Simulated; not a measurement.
Isolated molecules relaxed with PBE0-D4/def2-TZVP; ΔE leaves out vibrations. CCSD(T)/CBS adds triple-zeta CCSD(T) − MP2 to the extrapolated MP2 energy (def2 sets, frozen cores). For Br outer-core shells are correlated without core-valence functions, which leaves a few kJ/mol of doubt a bond. Scalar relativity is left out up to krypton. Each species was taken in one conformer, which may not be the lowest.

`BB[SiH3]` + `C[SiH](F)Br` → `C[SiH](F)B[SiH3]` + `BBr`  (redistribution)

`BB[SiH3]`:

Z-matrix (Å, degrees):
```
Si
B 1 2.026
H 1 1.490 2 108.6
H 1 1.490 2 108.5 3 117.8
H 1 1.487 2 114.8 3 -121.1
B 2 1.608 1 116.2 3 121.3
H 2 1.197 1 115.0 3 -58.7
H 6 1.201 2 121.8 1 86.8
H 6 1.201 2 121.8 1 -86.9
```

`C[SiH](F)Br`:

Z-matrix (Å, degrees):
```
C
Si 1 1.844
H 1 1.093 2 110.1
H 1 1.092 2 110.3 3 119.8
H 1 1.092 2 110.6 3 -120.2
F 2 1.594 1 109.5 3 60.2
Br 2 2.213 1 110.3 3 178.5
H 2 1.478 1 114.1 3 -60.3
```

`C[SiH](F)B[SiH3]`:

Cartesian coordinates in Å:
```
C 1.250 -1.982 -0.205
Si 1.071 -0.221 0.385
F 1.828 0.734 -0.671
B -0.849 0.302 0.597
Si -1.721 1.809 -0.395
H 0.737 -2.139 -1.157
H 0.828 -2.673 0.529
H 2.305 -2.228 -0.342
H 1.779 -0.040 1.686
H -1.480 -0.304 1.418
H -3.208 1.746 -0.443
H -1.204 1.967 -1.781
H -1.335 3.029 0.378
```

`BBr`:

```xyz
4

B     0.022   -0.177    0.079
Br   -0.193    1.539   -0.685
H    -0.923   -0.676    0.598
H     1.094   -0.686    0.008
```

| species | CCSD(T)/CBS(def2) energy (Eh) |
| --- | --- |
| `BB[SiH3]` | -342.20223 |
| `C[SiH](F)Br` | -3002.78099 |
| `C[SiH](F)B[SiH3]` | -745.64129 |
| `BBr` | -2599.32470 |

Work out ΔE.

ΔE = (-745.64129) + (-2599.32470) − (-342.20223) − (-3002.78099) = 0.01723 Eh = +0.47 eV.

Largest T1 diagnostic among the species: 0.015.

In def2-TZVPP, CCSD(T) changes the Hartree–Fock value by −0.08 eV (the triples alone add −0.01 eV) and MP2 changes it by −0.04 eV. At CCSD(T), def2-SVP lies −0.20 eV from the extrapolated value and def2-TZVPP −0.06 eV.

Wall times of runs on species here (4 to 13 atoms): PBE0-D4/def2-TZVPP single point (4 runs), 1.4 to 2.6 s each; CCSD(T)/def2-SVP single point (4 runs), 0.95 to 3.6 s each; PBE0-D4/def2-TZVP relaxation (4 runs), 7 to 43 s each; CCSD(T)/def2-TZVPP single point (4 runs), 4.1 to 75 s each; PBE0-D4/def2-TZVP vibrational analysis (4 runs), 18 s to 1.9 min each. They ran on 2 to 4 threads of Intel Xeon Platinum 8259CL or Intel Xeon Platinum 8581C (where recorded). Some hosts were shared, so the times are rough. The program was a development build.
